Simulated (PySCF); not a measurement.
Work out the structure from these simulated measurements.

Formula: C5H9BO2.

* 13C NMR: chemical shifts (computed TMS as zero) by class: 170.9 (1 C), 114.5 (1 C), 19.6 (1 C), 15.0 (1 C), 11.7 (1 C) ppm [GIAO B3LYP/pcSseg-1]
* Rotational structure: rotational constants A, B, C: 3.921, 1.231, 0.997 GHz [PBE0-D3(BJ)/def2-SVP]
* Polarisability: 83.9 au [B3LYP/def2-SVPD]
* Couplings: largest of the computed one-bond spin–spin couplings (means over like bonds): 13C–1H +169.0, 13C–1H +166.8, 13C–1H +165.0, 13C–1H +149.1, 13C–1H +134.3 (×3), 13C–11B +90.6, 13C–13C +89.0, 17O–1H -82.0 (×2) Hz [B3LYP/pcJ-1, spin–dipole term left out for some pairs]
* Dipole: 0.83 D [B3LYP/def2-SVPD]
* NMR, other nuclei: isotropic shieldings of nuclei other than C and H, by class: 71 (1 B), 216 (2 O) ppm [GIAO B3LYP/pcSseg-1]
* UV, first state: lowest singlet excitation: 5.47 eV (227 nm, f = 0.001) [TDDFT B3LYP/def2-SVPD]
* UV, strongest line: among the 10 lowest singlet transitions: S3 at 6.23 eV (199 nm, f = 0.308) [TDDFT B3LYP/def2-SVPD]
* Triplet: lowest triplet excitation (Tamm–Dancoff): 3.98 eV [TDA B3LYP/def2-SVPD]
* 1H NMR: chemical shifts (computed TMS as zero) by class: 5.53 (1 H), 3.50 (2 H), 1.51 (1 H), 1.25 (3 H), 1.24 (1 H), 0.62 (1 H) ppm [GIAO B3LYP/pcSseg-1]

Gas-phase values; electronic properties from PySCF, density fitting. Levels stand in brackets. The structure is a single PBE0-D3(BJ)/def2-SVP conformer in the gas phase; no vibrational or solvent corrections. Each NMR value is the plain mean over a class of atoms that symmetry, rotation or inversion makes alike.

**Question.** Propose a structure and show how it fits.

**Answer.** Numbering: `[CH3:1][C@@H:2]1[CH2:3]/[C:4]1=[CH:5]/[B:6]([OH:7])[OH:8]`. 5 carbons fall into 5 classes; from least to most shielded: fully substituted alkene carbon [C4] (170.9 ppm), alkene CH carbon [C5] (114.5 ppm), methyl carbon [C1] (19.6 ppm), allylic carbon [C2] (15.0 ppm), allylic carbon [C3] (11.7 ppm). Hydrogen classes from least to most shielded: 1 H on an alkene CH carbon, C5 (5.53 ppm), 2 H on 2 boron-bound oxygens, O7/O8 (3.50 ppm), 1 H on an allylic carbon, C2 (1.51 ppm), 3 H on a methyl carbon, C1 (1.25 ppm, a mean of values up to 2.0 ppm apart in this geometry), 1 H on an allylic carbon, C3 (1.24 ppm), 1 H on an allylic carbon, C3 (0.62 ppm). The other shieldings belong to: 71 ppm, three-coordinate boron [B6]; 216 ppm, boron-bound oxygen [O7/O8]. The couplings run between: +169.0 Hz, allylic carbon [C3] and its hydrogen; +166.8 Hz, allylic carbon [C3] and its hydrogen; +165.0 Hz, allylic carbon [C2] and its hydrogen; +149.1 Hz, alkene CH carbon [C5] and its hydrogen; +134.3 Hz, methyl carbon [C1] and its hydrogen (with 2 like pairs); +90.6 Hz, alkene CH carbon [C5] and three-coordinate boron [B6]; +89.0 Hz, fully substituted alkene carbon [C4] and alkene CH carbon [C5]; -82.0 Hz, boron-bound oxygen [O7] and its hydrogen (with 1 like pair). S1 is mainly HOMO−1→LUMO (weight 0.98); the largest Löwdin shares of the orbital it empties are 0.25 on the fully substituted alkene carbon, 0.19 on an allylic carbon, 0.13 on an allylic carbon and 0.12 on the alkene CH carbon, of the orbital it fills 0.28 on the fully substituted alkene carbon, 0.21 on the alkene CH carbon, 0.14 on the three-coordinate boron and 0.06 on an allylic carbon. The optimised geometry has point group C1 and is an asymmetric top. Structure: `C[C@@H]1C/C1=C/B(O)O`. Computed isomers that give other values at the same levels: `C=C=CB(OC)OC` (13C chemical shifts (computed TMS as zero) by class: 237.6 (1 C), 78.4 (1 C), 72.4 (1 C), 52.7 (2 C) ppm); `C=CC/C=C/B(O)O` (13C chemical shifts (computed TMS as zero) by class: 162.8 (1 C), 145.6 (1 C), 126.7 (1 C), 121.7 (1 C), 49.3 (1 C) ppm); `C=C(C)C(=C)B(O)O` (13C chemical shifts (computed TMS as zero) by class: 156.8 (1 C), 150.5 (1 C), 129.8 (1 C), 127.3 (1 C), 22.6 (1 C) ppm). The assignments are read from this structure; whether some other isomer fits the data as well wasn't checked. The mirror image fits equally.

The values belong to the conformer `[CH3:1][C@@H:2]1[CH2:3]/[C:4]1=[CH:5]/[B:6]([OH:7])[OH:8]`: C4–C5–B6–O7 0°, H–O7–B6–C5 180°, H–O8–B6–C5 0°.

Wall time of the runs with 17 atoms in the input: B3LYP/pcSseg-1 NMR shielding (4 runs), 23 to 43 s each; PBE0-D3(BJ)/def2-SVP geometry optimisation, 1.8 min; B3LYP/pcJ-1 indirect spin-spin coupling, 2.6 min; TDDFT B3LYP/def2-SVPD, 9 min. They ran on one thread of Arm Neoverse N1 or Arm Neoverse V2. This isn't a like-for-like benchmark. The hosts were shared with other jobs, which can slow a run.
